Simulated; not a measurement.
Values are calculated unless marked as measured or tabulated.
Problem. Fm2.5+, configuration [Rn] 5f10 6d1.5 (fractional occupations, a model configuration). Level of theory: scalar-relativistic Kohn-Sham, PBEsol, spin-unpolarised, spherical densities, finite nucleus; Fermi nuclear charge, rms radius 5.89 fm (estimated from 0.836 A^(1/3) + 0.57 fm) (a radial shooting solver on a logarithmic mesh with Libxc functionals). Some entries of the table are withheld. Estimate them.

| orbital | occ. | eigenvalue (hartree) | <1/r> (bohr^-1) | <r^2> (bohr^2) |
|---|---|---|---|---|
| 1s | 2 | -5238.473 | 143.7 | 0.0002051 |
| 2s | 2 | -1013.232 | 33.94 | 0.003028 |
| 2p | 6 | -814.9046 | 26.91 | 0.002845 |
| 3s | 2 | -263.3157 | 12.40 | 0.01944 |
| 3p | 6 | -209.2919 | 10.45 | 0.02162 |
| 3d | 10 | (1) | 9.592 | 0.01815 |
| 4s | 2 | -71.02944 | 5.435 | 0.08813 |
| 4p | 6 | -53.44062 | (2) | 0.1054 |
| 4d | 10 | -37.81303 | 4.208 | 0.1140 |
| 4f | 14 | -22.00618 | 3.870 | 0.1077 |
| 5s | 2 | -17.19043 | (3) | 0.3585 |
| 5p | 6 | -11.53298 | 2.141 | 0.4627 |
| 5d | 10 | (4) | 1.802 | 0.6209 |
| 6s | 2 | -3.22891 | 1.084 | 1.683 |
| 6p | 6 | -1.86819 | 0.8456 | 2.629 |
| 5f | 10 | -1.25782 | 1.276 | 1.286 |
| 6d | 1.5 | -0.75296 | 0.5500 | 6.025 |

Solution. 
(1) 3d eigenvalue (hartree): -168.2617
(2) 4p <1/r> (bohr^-1): 4.665
(3) 5s <1/r> (bohr^-1): 2.520
(4) 5d eigenvalue (hartree): -6.16473

The run behind this took 0.2 s (wall time) on one thread (processor not recorded).
